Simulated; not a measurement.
Born–Oppenheimer molecular dynamics of ClH$_{5}$Sn (7 atoms, charge 0, multiplicity 1). It starts at the highest image of a converged band. Of that band: A vibrational analysis at the climbing image gives 2 clearly imaginary modes (938i, 129i cm⁻¹): a point of higher order, so a lower path passes nearby.

Computed with RKS PBE-D4/def2-TZVP.

- ensemble: NVE (velocity Verlet)
- time step: 0.5 fs
- steps asked: 200
- starting velocities drawn for: 100 K
- seed: 11251

First frame:

```xyz
7
Properties=species:S:1:pos:R:3
Sn -0.238 0.000 -0.179
Cl -0.045 0.000 2.690
H 1.459 0.000 0.052
H -0.756 1.452 -0.937
H -0.756 -1.452 -0.937
H -1.879 0.000 0.907
H -1.341 0.000 1.720
```

How far do the bonds stretch over the last three quarters of this one trajectory? (Pairs bonded in most of those frames.)


```
   bond  mean (Å)  spread (Å)  shortest  longest
Sn1–Cl2     2.380       0.207      2.09     2.75
 Sn1–H3     1.721       0.016      1.69     1.76
 Sn1–H4     1.718       0.007      1.70     1.74
 Sn1–H5     1.718       0.005      1.71     1.73
  H6–H7     0.754       0.024      0.72     0.79
```

Mean temperature of the second half: 2122 K. The conserved energy stayed within 0.093 meV per atom of its start (net change 0.013 meV per atom), so the integration is sound. The kinetic energy rose, since the run started high on the potential surface and went downhill. It ends in pieces (ClH3Sn + H2), so much of that is their flight and rotation, not heat. A run of 0.1 ps of so small a system gives no equilibrium averages. The orbitals stay closed-shell, which can raise the energy where a bond breaks towards radicals; this wasn't checked here.

Run time: 2.8 min on 4 threads of Arm Neoverse V1 (shared host), peak memory 0.19 GiB.
